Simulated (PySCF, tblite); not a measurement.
Isomers of C4H8FO2S (doublet state), one GFN2-xTB conformer each. Single-point energies are computed at B3LYP/pcH-1 (PySCF, gas phase, no added dispersion term), electronic only. GFN2-xTB treats the open shell by occupation alone, and not every SCF solution was tested for stability.

```csv
SMILES,GFN2-xTB relative energy (kJ/mol)
CS(=O)(=O)CC[CH]F,68.0
[CH2]S(=O)(=O)CCCF,94.8
CS(=O)(=O)C[CH]CF,39.5
COC[C](S)OCF,0.0
```

Conformers: `[CH3:1][S:2](=[O:3])(=[O:4])[CH2:5][CH2:6][CH:7][F:8]` (doublet state) with C1–S2–C5–C6 179°, S2–C5–C6–C7 177°, C5–C6–C7–F8 73°; `[CH2:1][S:2](=[O:3])(=[O:4])[CH2:5][CH2:6][CH2:7][F:8]` (doublet state) with H–C1–S2–O3 27° and -113°, C1–S2–C5–C6 -59°, S2–C5–C6–C7 71°, C5–C6–C7–F8 -161°; `[CH3:1][S:2](=[O:3])(=[O:4])[CH2:5][CH:6][CH2:7][F:8]` (doublet state) with C1–S2–C5–C6 109°, S2–C5–C6–C7 -68°, C5–C6–C7–F8 -23°; `[CH3:1][O:2][CH2:3][C:4]([SH:5])[O:6][CH2:7][F:8]` (doublet state) with C1–O2–C3–C4 -179°, O2–C3–C4–S5 -131°, C3–C4–S5–H 48°, C3–C4–O6–C7 -24°, C4–O6–C7–F8 81°.

What does B3LYP/pcH-1 give for the same structures?

```csv
SMILES,B3LYP/pcH-1 E (Eh),B3LYP/pcH-1 (kJ/mol),GFN2-xTB (kJ/mol),point group
COC[C](S)OCF,-805.66296,0.0,0.0,C1
CS(=O)(=O)C[CH]CF,-805.62073,110.9,39.5,C1
CS(=O)(=O)CC[CH]F,-805.61932,114.6,68.0,C1
[CH2]S(=O)(=O)CCCF,-805.59019,191.1,94.8,C1
```

Both levels put the same isomer lowest; measured from each level's own lowest isomer, the values differ by up to 96.3 kJ/mol ([CH2]S(=O)(=O)CCCF: 94.8 against 191.1). As drawn, the lowest has an S–H bond, which the highest lacks. Neighbours under 21 kJ/mol apart (CS(=O)(=O)C[CH]CF and CS(=O)(=O)CC[CH]F) can change places with a better method, another conformer or zero-point energy.

What happens when harmonic zero-point energies from GFN2-xTB frequencies are added?

```csv
SMILES,ZPE (kJ/mol),electronic (kJ/mol),with ZPE (kJ/mol)
COC[C](S)OCF,302.6,0.0,0.0
CS(=O)(=O)C[CH]CF,303.7,110.9,112.0
CS(=O)(=O)CC[CH]F,305.1,114.6,117.2
[CH2]S(=O)(=O)CCCF,302.7,191.1,191.3
```

The zero-point energies span 2.5 kJ/mol. The order is unchanged.

Wall-clock times with 16 atoms in the input: PySCF (4 runs), 79 s to 2.7 min each. They ran on one thread of various Arm Neoverse processors. The hosts were shared with other jobs.
